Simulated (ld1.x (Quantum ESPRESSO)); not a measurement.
# protactinium (Pa): TM semilocal pseudisation with PBE, scalar-relativistic reference atom.

```json
{"Element": "Pa (Z = 91)", "Generator": "ld1.x (Quantum ESPRESSO) 7.5", "Type": "norm-conserving Troullier–Martins (semilocal form)", "Functional": "PBE", "Relativity": "scalar-relativistic", "Frozen core": "[Xe] 4f14 5d10", "Valence charge": "13", "Reference configuration": "5f1 6s2 6p6 6d2 7s2 7p0", "Partial waves": "6s (bound): rc 1.50 bohr; 6p (bound): rc 1.90 bohr; 6d (bound): rc 4.10 bohr; 5f (bound): rc 1.10 bohr", "Local potential": "the f channel", "Core correction": "a·sin(br)/r model core, default radius (core density twice the valence density)"}
```

Occupied shells without a wave of their own: 7s. They enter only through the test configuration that unscreens the potential, and ld1.x also counts them in the model core charge.

All-electron outer shells of the reference configuration (PBE, scalar-relativistic, ld1.x):

```csv
shell,level (eV),outermost node (bohr),outermost maximum (bohr)
5p,-201.29,0.41,0.71
5d,-97.22,0.43,0.81
6s,-48.33,0.80,1.37
6p,-24.38,0.90,1.63
5f,-5.13,0.45,1.09
7s,-4.50,1.77,3.45
6d,-3.11,1.09,2.34
7p,-1.23,2.22,4.84
```

(1) Estimate the cutoffs (Ry, on a coarse ladder) from which the occupation-weighted sum of valence levels, in a spherical-Bessel basis at the reference potential, stays within 10 and 1 mRy of its value at 400 Ry.

(2) Which valence shell sets the plane-wave cutoff?

Answers

(1) 120 Ry and 160 Ry.

(2) 5f: its level needs 160 Ry to come within 1 mRy, against 80 Ry for 6s.

Its largest configuration-test error is -1464 meV (5f1 6s2 6p6 6d0 7s0 7p0), which is poor. 5 of 7 tests not solved or not reliable. Not counted: 5f2 6s2 6p6 6d1 7s2 7p0 (solver errors, printed error -941 eV); 5f3 6s2 6p6 6d0 7s2 7p0 (pseudo-atom not self-consistent, printed error -914 eV); 5f2 6s2 6p6 6d1 7s1.5 7p0 (solver errors, printed error -846 eV); 2 more.

ld1.x takes every shell without a wave as core, so the model core holds the 7s electrons as well and exchange and correlation see them twice. This cancels in the reference configuration, but the file is broken for other ones, and its errors say nothing about a proper core correction.

The calculation behind this took 6.1 s on one thread (processor not recorded).
